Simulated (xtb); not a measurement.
H6Al2O4, singlet, at the geometry of the source list (GFN-xTB shapes and energies of metal compounds can be far from the true ones); GFN2-xTB with ALPB(water) in xtb.

This input is right and runs as meant.

The xtb input:
```
$ xtb mol.xyz --gfn 2 --chrg 0 --uhf 0 --alpb water --json

# file mol.xyz
12

Al     1.26630000    -0.06190000    -0.02220000
Al    -1.27150000     0.06080000     0.02700000
H     -0.05730000     1.22750000     0.02390000
O      2.01580000    -0.00290000     1.43080000
H      2.37770000     0.03930000     2.30090000
O      1.95360000     0.01740000    -1.50510000
H      2.25900000     0.03590000    -2.39800000
H      0.05300000    -1.22380000    -0.00660000
O     -1.97770000    -0.03540000     1.49980000
H     -2.26760000    -0.07650000     2.39730000
O     -2.01000000     0.01600000    -1.43230000
H     -2.34130000     0.00360000    -2.31550000
```

It converges to -21.79194 Eh.

Edit:
```diff
-$ xtb mol.xyz --gfn 2 --chrg 0 --uhf 0 --alpb water --json
+$ xtb mol.xyz --gfn 2 --chrg 0 --uhf 1 --alpb water --json
```

### Question
What happens when this is run?

### Answer
--uhf was given the multiplicity, not the number of unpaired electrons. The program accepts it and gives the same energy as the correct input, -21.79194 Eh, so here the slip does no harm.

Edit:
```diff
-Al     1.26630000    -0.06190000    -0.02220000
-Al    -1.27150000     0.06080000     0.02700000
-H     -0.05730000     1.22750000     0.02390000
-O      2.01580000    -0.00290000     1.43080000
-H      2.37770000     0.03930000     2.30090000
-O      1.95360000     0.01740000    -1.50510000
-H      2.25900000     0.03590000    -2.39800000
-H      0.05300000    -1.22380000    -0.00660000
-O     -1.97770000    -0.03540000     1.49980000
-H     -2.26760000    -0.07650000     2.39730000
-O     -2.01000000     0.01600000    -1.43230000
-H     -2.34130000     0.00360000    -2.31550000
+Al    2.39296019   -0.11697405   -0.04195192
+Al   -2.40278677    0.11489535    0.05102261
+H    -0.10828131    2.31963882    0.04516445
+O     3.80930992   -0.00548021    2.70382014
+H     4.49320181    0.07426624    4.34807084
+O     3.69176896    0.03288123   -2.84422679
+H     4.26889132    0.06784117   -4.53156325
+H     0.10015548   -2.31264683   -0.01247219
+O    -3.73731136   -0.06689630    2.83421124
+H    -4.28514296   -0.14456405    4.53024044
+O    -3.79834951    0.03023562   -2.70665473
+H    -4.42441578    0.00680301   -4.37566084
```

### Question
Predict the outcome of the edited job.

### Answer
Coordinates in bohr were typed where the program reads ångström. The run doesn't converge: `-1- scf: Self consistent charge iterator did not converge`.

Edit:
```diff
-$ xtb mol.xyz --gfn 2 --chrg 0 --uhf 0 --alpb water --json
+$ xtb mol.xyz --gfn 2 --chrg 0 --uhf 0 --alpb ch22cl2 --json
```

### Question
What happens when this is run?

### Answer
The solvent name is misspelt. The program stops before any SCF cycle: `-1- solv_model_loadInternalParam: solvent: 'ch22cl2' is not parametrized`.

Edit:
```diff
 # file mol.xyz
-12
+13
+H    -2.34130000    0.00360000   -2.31550000
```

### Question
Predict the outcome of the edited job.

### Answer
The line of atom 12 was pasted twice. The program stops before any SCF cycle: `-1- Found *very* short distance of  0.000E+00 for H12-H13`.
